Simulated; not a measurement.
A set of 12 reactions (redistribution), with CCSD(T)/CBS values in kJ/mol:

```
                                                                                           reaction     ΔE
                  `Cl[CH2][GeH2][SeH]` + `C[O][AlH][NH2]` → `C[O][AlH][SeH]` + `[NH2][GeH2][CH2]Cl`   21.5
                      `NB(N)F` + `[OH][Ti]([OH])([OH])[Cl]` → `NB(N)Cl` + `[OH][Ti]([OH])([OH])[F]`   35.3
                        `[AlH2][O][SiH2]Br` + `C=C(F)B(S)Cl` → `C=C(F)[SiH2][O][AlH2]` + `SB(Cl)Br`   32.7
                          `C[SiH2][SiH2]F` + `C#CC[SiH](F)Cl` → `C#C[SiH2][SiH2]C` + `FC[SiH](F)Cl`  181.1
                            `C[S][Ge][NH2]` + `C[SiH2]O[SiH2]F` → `C[S][Ge][F]` + `C[SiH2]O[SiH2]N`   45.5
                `C=C(F)[SiH2][O][AlH2]` + `N[Si](O)(O)O` → `C=C(F)[SiH2]N` + `O[Si](O)(O)[O][AlH2]`   14.3
  `C#C[Si](F)(F)C#C` + `[Cl][Hf]([Cl])([Cl])[Cl]` → `C#C[Si](F)(F)Cl` + `C#[C][Hf]([Cl])([Cl])[Cl]`   69.1
                                          `C[O][Ge][O]C` + `FB(Br)Br` → `C[O][Ge][F]` + `COB(Br)Br`  -43.6
`[OH][Hf]([OH])([F])[I]` + `[NH2][Ga]([Cl])[Cl]` → `[NH2][Hf]([OH])([OH])[F]` + `[Cl][Ga]([Cl])[I]`   18.3
                        `CC([SiH3])[TeH]` + `O[Si](F)(Cl)Cl` → `O[Si]([SiH3])(Cl)Cl` + `CC(F)[TeH]`  232.4
                           `[CH3][Al]([GaH2])[Br]` + `C[SiH3]` → `[CH3][AlH][Br]` + `C[SiH2][GaH2]`   17.2
                          `CB[SiH](O)S` + `N=C([SiH3])[SiH3]` → `CB[SiH](O)[SiH3]` + `N=C([SiH3])S`   68.7
```

Calculated with an electronic-structure code (gas phase, PBE0-D4/def2-TZVP geometries, no zero-point term in ΔE). CCSD(T)/CBS is the MP2 limit (def2-TZVPP, def2-QZVPP) plus CCSD(T) − MP2 in def2-TZVPP, frozen cores. This one scheme is used for every species. Functionals use def2-TZVPP. B3LYP here is the variant with VWN-RPA as its local correlation; programs differ in this. Elements past krypton have def2 core potentials. For Br, Ga, Ge, Hf, I, Se, Te, Ti outer-core shells are correlated without core-valence functions, which leaves a few kJ/mol of doubt a bond. Scalar relativity is left out up to krypton. Each species was taken in one conformer, which may not be the lowest. Close contacts that the SMILES don't draw, and that count in the energies: Al···F 2.08 Å in `C=C(F)[SiH2][O][AlH2]`.

Give the mean, mean absolute and largest difference (level minus CCSD(T)/CBS, kJ/mol) for: PBE-D4, r2SCAN-D4, PBE0-D4, B3LYP-D4, ωB97X-V, PBE, r2SCAN, PBE0, SCS-MP2/def2-TZVPP, CCSD(T)/def2-TZVPP, HF/def2-QZVPP, MP2/def2-QZVPP, SCS-MP2/def2-QZVPP, CCSD/CBS(def2). (An estimate is asked.)

The program gave:
```tsv
level	mean	mean absolute	largest
PBE-D4	-7.7	8.5	-39.2
r2SCAN-D4	-3.0	4.3	-17.0
PBE0-D4	-4.2	5.5	-25.2
B3LYP-D4	-4.4	6.9	-21.6
ωB97X-V	-4.5	5.0	-18.7
PBE	-8.1	9.4	-42.4
r2SCAN	-3.0	4.4	-17.6
PBE0	-4.5	6.3	-27.7
SCS-MP2/def2-TZVPP	1.2	2.4	7.7
CCSD(T)/def2-TZVPP	-0.6	1.7	4.5
HF/def2-QZVPP	-0.5	8.7	-37.0
MP2/def2-QZVPP	4.0	4.6	18.2
SCS-MP2/def2-QZVPP	1.7	2.5	10.3
CCSD/CBS(def2)	0.0	1.8	-5.7
```

The largest T1 diagnostic in the set is 0.024, for `[OH][Ti]([OH])([OH])[Cl]` (customary mark 0.02).

CCSD(T)/CBS is a level of theory with its own doubt, and the functionals carry their triple-zeta basis error, so these figures describe this set and don't rank the functionals.

Wall-clock times of runs on species here (4 to 14 atoms): PBE-D4/def2-TZVPP single point (47 runs), 0.65 to 7 s each on 2 to 4 threads; r2SCAN-D4/def2-TZVPP single point (47 runs), 1.2 to 10 s each on 2 to 4 threads; wB97X-V/def2-TZVPP single point (47 runs), 1.9 to 18 s each on 2 to 4 threads; MP2/def2-QZVPP single point (43 runs), 2.7 to 64 s each on 2 to 4 threads, plus one NVIDIA H100 GPU for 2 of the runs; PBE0-D4/def2-TZVP relaxation (47 runs), 2.9 s to 4 min each on 2 to 4 threads, plus one NVIDIA H100 GPU for 3 of the runs; PBE0-D4/def2-TZVP vibrational analysis (30 runs), 14 s to 6 min each on 2 to 4 threads, plus one NVIDIA H100 GPU for one of the runs. They ran on various AMD EPYC, Arm Neoverse and Intel Xeon processors (where recorded). Some hosts and some GPUs were shared with other jobs. The program was a development build.
